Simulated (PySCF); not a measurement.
C₂H₁₀Ga₂O₂, singlet, geometry from GFN2-xTB (such geometries of metal compounds can be far from the true shape); DF-B3LYP5/def2-SVP (PySCF).

The PySCF input:
```python
from pyscf import gto, scf, dft

mol = gto.Mole()
mol.atom = '''
    Ga    1.462777   -0.256891   -0.022862
    Ga   -1.467729    0.286402   -0.204175
    O     0.217631    1.252481    0.035270
    C     0.459174    2.637071    0.279719
    H     1.349725    2.746752    0.905953
    H     0.617188    3.166568   -0.664006
    H    -0.402555    3.071953    0.795050
    H     2.114698   -0.480519    1.359958
    H     2.228218   -0.292676   -1.362608
    O    -0.230896   -1.229889   -0.154595
    C    -0.492776   -2.631886   -0.123250
    H    -1.470697   -2.809697    0.334265
    H    -0.491921   -3.040316   -1.137712
    H     0.280252   -3.134184    0.466102
    H    -2.316579    0.341410    1.085653
    H    -2.030244    0.496666   -1.625967
'''
mol.basis = 'def2-svp'
mol.charge = 0
mol.spin = 0
mol.verbose = 3
mol.build()

mf = dft.RKS(mol)
mf.xc = 'b3lyp5'
mf = mf.density_fit(auxbasis='def2-universal-jkfit')
mf.kernel()
mf.analyze()
```

The log (banner, timings and long lists left out):

```
converged SCF energy = -4081.49358580131
**** MO energy ****
MO #1   energy= -372.50442911724   occ= 2
MO #2   energy= -372.504381089849  occ= 2
MO #3   energy= -45.8866166931412  occ= 2
MO #4   energy= -45.8865693877367  occ= 2
MO #5   energy= -40.6522699739747  occ= 2
MO #6   energy= -40.6522145860217  occ= 2
MO #7   energy= -40.6508800897712  occ= 2
MO #8   energy= -40.6508189315071  occ= 2
MO #9   energy= -40.6496174605392  occ= 2
MO #10  energy= -40.6495732931552  occ= 2
MO #11  energy= -19.1443364492594  occ= 2
MO #12  energy= -19.144298359817   occ= 2
MO #13  energy= -10.2454386331348  occ= 2
MO #14  energy= -10.2454123039959  occ= 2
MO #15  energy= -5.47852850998558  occ= 2
MO #16  energy= -5.47848969545913  occ= 2
MO #17  energy= -3.76660837603851  occ= 2
MO #18  energy= -3.76657161489073  occ= 2
MO #19  energy= -3.76348830982191  occ= 2
MO #20  energy= -3.76343411299902  occ= 2
MO #21  energy= -3.75941076903805  occ= 2
MO #22  energy= -3.75937310273712  occ= 2
MO #23  energy= -1.00024721732857  occ= 2
MO #24  energy= -0.987836908581835 occ= 2
MO #25  energy= -0.82197068744526  occ= 2
MO #26  energy= -0.821124816322025 occ= 2
MO #27  energy= -0.819165602073857 occ= 2
MO #28  energy= -0.816578047880292 occ= 2
MO #29  energy= -0.816412780081327 occ= 2
MO #30  energy= -0.814751022041478 occ= 2
MO #31  energy= -0.814686958325882 occ= 2
MO #32  energy= -0.813793635797622 occ= 2
MO #33  energy= -0.813311363764483 occ= 2
MO #34  energy= -0.81263296074955  occ= 2
MO #35  energy= -0.689472393564649 occ= 2
MO #36  energy= -0.664272774586133 occ= 2
MO #37  energy= -0.512647519358953 occ= 2
MO #38  energy= -0.502393610686365 occ= 2
MO #39  energy= -0.468939592150581 occ= 2
MO #40  energy= -0.457817636215557 occ= 2
MO #41  energy= -0.452154466980682 occ= 2
MO #42  energy= -0.433349342943019 occ= 2
MO #43  energy= -0.408206014473362 occ= 2
MO #44  energy= -0.376878443614778 occ= 2
MO #45  energy= -0.336155984074821 occ= 2
MO #46  energy= -0.330641991365967 occ= 2
MO #47  energy= -0.306565856194734 occ= 2
MO #48  energy= -0.289306092413027 occ= 2
MO #49  energy= -0.289167862348468 occ= 2
MO #50  energy= -0.259188398733035 occ= 2
MO #51  energy= -0.0136683103745026 occ= 0
MO #52  energy= 0.0337878760512269 occ= 0
MO #53  energy= 0.0376021190762481 occ= 0
MO #54  energy= 0.0589379540435804 occ= 0
MO #55  energy= 0.0734072827636449 occ= 0
MO #56  energy= 0.0771771288516212 occ= 0
MO #57  energy= 0.0954476182710879 occ= 0
MO #58  energy= 0.096532390475213  occ= 0
 ** Mulliken atomic charges  **
charge of    0Ga =      0.47398
charge of    1Ga =      0.47399
charge of    2O =     -0.51507
charge of    3C =     -0.05260
charge of    4H =      0.10010
charge of    5H =      0.09900
charge of    6H =      0.10011
charge of    7H =     -0.10274
charge of    8H =     -0.10273
charge of    9O =     -0.51506
charge of   10C =     -0.05260
charge of   11H =      0.10012
charge of   12H =      0.09899
charge of   13H =      0.10009
charge of   14H =     -0.10280
charge of   15H =     -0.10280
Dipole moment(X, Y, Z, Debye): -0.02336, -0.02132,  0.34009
```
